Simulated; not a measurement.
Reactions of C4H8Si (`C=C=C[SiH2]C`).

Computed with an electronic-structure code on PBE0-D4/def2-TZVP structures; ΔE is electronic, products minus reactants. CCSD(T)/CBS adds triple-zeta CCSD(T) − MP2 to the extrapolated MP2 energy (def2 sets, frozen cores). This one scheme is used for every species. def2 core potentials past Kr. For Br, Se, Te outer-core shells are correlated without core-valence functions, which leaves a few kJ/mol of doubt a bond. Scalar relativity is left out up to krypton. Each species was taken in one conformer, which may not be the lowest.

Task: Order these by ΔE at CCSD(T)/CBS, lowest first. (Estimate.)
A. `C=C=C[SiH2]C` + `Cl[SiH2][SeH]` → `C[Se][SiH2]Cl` + `C=C=C[SiH3]`
B. `C=C=C[SiH2]C` + `[SiH3][TeH]` → `C[SiH2][Te][SiH3]` + `C=C=C`
C. `C=C=C[SiH2]C` + `BBr` → `C[SiH2]BBr` + `C=C=C`
D. `C=C=C[SiH2]C` + `NBO` → `C[SiH2]BN` + `C=C=CO`
E. `C=C=C[SiH2]C` + `C#CF` → `C=C=C[SiH](C)F` + `C#C`
F. `C=C=C[SiH2]C` + `COB(O)O` → `C[SiH2]OB(O)O` + `C=C=CC`
G. `C=C=C[SiH2]C` + `[NH2][AlH][AlH2]` → `C[SiH2][AlH][AlH2]` + `C=C=CN`
H. `C=C=C[SiH2]C` + `OB(O)O` → `C[SiH2]OB(O)O` + `C=C=C`

Result: E (-290.5 kJ/mol), F (-144.1 kJ/mol), H (-81.6 kJ/mol), B (-55.3 kJ/mol), C (+30.7 kJ/mol), A (+43.4 kJ/mol), G (+179.4 kJ/mol), D (+234.5 kJ/mol).

Largest T1 diagnostic: 0.013, for `C#CF`.

Wall times of runs on species here (4 to 13 atoms): PBE0-D4/def2-TZVP relaxation (22 runs), 2.4 to 82 s each on 2 to 4 threads, plus one NVIDIA H100 GPU for one of the runs; PBE0-D4/def2-TZVP vibrational analysis (17 runs), 6 s to 3.2 min each on 2 to 4 threads. They ran on various AMD EPYC, Arm Neoverse and Intel Xeon processors (where recorded). Some hosts and some GPUs were shared, and the program was a development build.
